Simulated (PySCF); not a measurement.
Ligands exchanged one at a time, Si OCH3-I. Isolated molecules, 0 K electronic values unless said otherwise. One relaxed conformer stands for each flexible species; it need not be the lowest. Strings in code marks are SMILES.

The T1 excitation (TDA) from two functionals at the same geometries (PBE0-D3(BJ)/def2-SVP), both in PySCF: PBE-D3(BJ)/def2-TZVP and B3LYP-D3(BJ)/def2-TZVP. B3LYP has the VWN-RPA correlation part, as in Gaussian. Excitations are Tamm–Dancoff values on a coarser integration grid. The basis has no diffuse functions, so Rydberg states are missing or too high.

```json
[
 {"species": "1 of 4 OCH3 replaced by I", "PBE-D3(BJ)/def2-TZVP (eV)": "5.50"},
 {"species": "2 of 4 OCH3 replaced by I (`I[Si](I)(OC)OC` (C–O–Si–I torsion 180°, I–Si–O–C torsion -62°))", "PBE-D3(BJ)/def2-TZVP (eV)": "4.28"},
 {"species": "3 of 4 OCH3 replaced by I", "PBE-D3(BJ)/def2-TZVP (eV)": "3.53"}
]
```

Question: What does B3LYP-D3(BJ)/def2-TZVP give for each?

Answer: 
- 1 of 4 OCH3 replaced by I: 5.76
- 2 of 4 OCH3 replaced by I (`I[Si](I)(OC)OC` (C–O–Si–I torsion 180°, I–Si–O–C torsion -62°)): 4.57
- 3 of 4 OCH3 replaced by I: 3.85
Over these rows, drawn at random from the members with no instability flagged (it was tested for open shells, ions and some series alone), PBE minus B3LYP-D3(BJ): mean -0.29 eV, from -0.32 eV to -0.25 eV.
